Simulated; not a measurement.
Reaction (redistribution): `[NH2][W]([NH2])(=[S])=[S]` + `C=C(C)[SiH3]` → `[CH3][W]([NH2])(=[S])=[S]` + `C=C(N)[SiH3]`

Calculated with an electronic-structure code (gas phase, PBE0-D4/def2-TZVP geometries, no zero-point term in ΔE). CBS: MP2 limit from def2 TZ/QZ plus the TZ coupled-cluster correction, frozen cores. def2 core potentials past Kr. For W outer-core shells are correlated without core-valence functions, which leaves a few kJ/mol of doubt a bond. Each species was taken in one conformer, which may not be the lowest.

```tsv
species	CCSD(T)/CBS(def2) energy (Eh)
`[NH2][W]([NH2])(=[S])=[S]`	-974.48244
`C=C(C)[SiH3]`	-408.02495
`[CH3][W]([NH2])(=[S])=[S]`	-958.40741
`C=C(N)[SiH3]`	-424.06738
```

Task: Work out ΔE.

Result: ΔE = (-958.40741) + (-424.06738) − (-974.48244) − (-408.02495) = 0.03260 Eh = +85.6 kJ/mol.

Largest T1 diagnostic among the species: 0.022, so the coupled-cluster value is less sure than usual.

Leaving LDA and LC-ωPBE aside and taking each functional with its dispersion term where it has one, the values, not all of them listed here, spread over 8.2 kJ/mol, from PBE-D4 to B97M-V. From BLYP to BHLYP (50 % exact exchange), in def2-TZVPP and without D4, ΔE moves by +3.8 kJ/mol.

Wall times of runs on species here (9 to 12 atoms): PBE-D4/def2-TZVPP single point (4 runs), 2.8 to 4 s each; CCSD(T)/def2-TZVPP single point (4 runs), 3.9 to 6.1 min each. They ran on 2 to 4 threads of various AMD EPYC, Arm Neoverse and Intel Xeon processors. The hosts were shared, so the times are rough. The program was a development build.
